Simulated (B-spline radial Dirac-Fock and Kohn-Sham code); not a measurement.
# Ionisation of each subshell: Md⁵²⁺

System: mendelevium as Md⁵²⁺, [Kr] 4d10 4f3; nuclear rms radius 5.8921 fm (A = 258).

Input file task.json (cfg lists n, l and occupation; rrms is the nuclear radius in fm):

```json
{"items": [{
  "Z": 101,
  "q": 52,
  "cfg": [[1, 0, 2], [2, 0, 2], [2, 1, 6], [3, 0, 2], [3, 1, 6], [3, 2, 10], [4, 0, 2], [4, 1, 6], [4, 2, 10], [4, 3, 3]],
  "A": 258,
  "rrms": 5.8921,
  "do": ["binding"]
}]}
```

Launch: `python xray_run.py task.json out`

Model: Dirac-Fock (average of configuration) total-energy differences with a finite nucleus, the Breit interaction including its frequency dependence, and self-energy and vacuum-polarisation corrections. Program: a B-spline atomic structure program. Electron correlation is not included. Energies are counted from the vacuum level.

All terms are in eV, carry their sign (relaxation lowers the binding energy) and add up to the binding energy; ⟨r⟩ is the mean radius of the orbital in the initial state.

```
  subshell  −ε (Koopmans)  relaxation    Gaunt  retardation      QED  binding energy  ⟨r⟩ (bohr)
    K (1s)       149219.5      -82.76  -742.16        72.44  -359.06        148108.0       0.012
   L1 (2s)        31163.5      -37.51   -97.20         8.03   -63.40         30973.4       0.049
L2 (2p1/2)        30214.9      -43.99  -161.16        14.14    -8.27         30015.6       0.039
L3 (2p3/2)        24049.4      -35.93   -97.25        24.35    -9.03         23931.5       0.050
   M1 (3s)        10020.2      -12.72   -21.48         1.91   -15.05          9972.9       0.127
M2 (3p1/2)         9589.8      -14.19   -34.29         2.44    -2.47          9541.3       0.118
M3 (3p3/2)         8100.6      -11.17   -20.61         5.31    -2.63          8071.5       0.138
M4 (3d3/2)         7446.3      -14.08   -15.40         1.51     0.88          7419.2       0.118
M5 (3d5/2)         7163.8      -13.05   -11.20         1.65     0.22          7141.5       0.124
   N1 (4s)         4333.3       -2.40    -6.73         0.70    -4.64          4320.2       0.262
N2 (4p1/2)         4132.9       -2.61   -10.36         0.81    -0.73          4120.0       0.258
N3 (4p3/2)         3668.8       -1.94    -6.12         1.71    -0.83          3661.7       0.289
N4 (4d3/2)         3358.5       -2.25    -4.37         0.52     0.24          3352.6       0.278
N5 (4d5/2)         3271.4       -2.01    -3.13         0.58     0.04          3266.9       0.286
 N6,7 (4f)         2904.3       -2.54    -1.02         0.19     0.22          2901.2       0.263
```

For the deepest level, K (1s), the Breit terms make up -0.452 % of the binding energy, QED -0.242 % and orbital relaxation -0.056 %.

Spin-orbit splittings: 2p 6084.1 eV, 3p 1469.8 eV, 3d 277.8 eV, 4p 458.3 eV, 4d 85.74 eV.

Going to the tabulated ground configuration of the next ion removes an electron from N6,7 (4f), computed at 2901.2 eV. NIST lists 2860 ± 150 eV as the ionisation energy of this species (theoretical), -41.17 eV from the computed value, within the stated uncertainty.
